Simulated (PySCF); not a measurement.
## Excitation energy of Rn by level of theory

Rn [Rn] (1S) → Rn [Xe] 4f14 5d10 6s1 6p6 7s1 (3S), as a difference of total energies. All numbers are calculated (PySCF 2.14, a scalar-relativistic core potential, in aug-cc-pwCVDZ-PP with ECP60MDF). Correlated levels: valence: 5s2 5p6 5d10 frozen; valence and next inner shell: nothing frozen outside the core potential. The calculations carry no spin-orbit coupling.

```tsv
method	excitation energy (eV)
UHF	24.797
LDA	22.656
PBE	22.474
PBE0	23.264
r2SCAN	23.144
HSE06	23.167
LC-wPBE	23.957
BP86	22.495
TPSS	22.783
MP2 (valence)	23.231
SCS-MP2 (valence)	23.029
MP2 (valence and next inner shell)	22.585
SCS-MP2 (valence and next inner shell)	22.461
```

Question: How much does correlation contribute at MP2 (valence and next inner shell)?

Answer: 22.585 − (24.797) = -2.212 eV, measured against UHF.

The upper state lies above the first ionisation limit, where it may autoionise and the basis confines it. A Rydberg-like electron needs more diffuse functions than a valence basis has.

The promoted electron is Rydberg-like, and one or two diffuse shells describe it only roughly, which tends to raise the upper state.
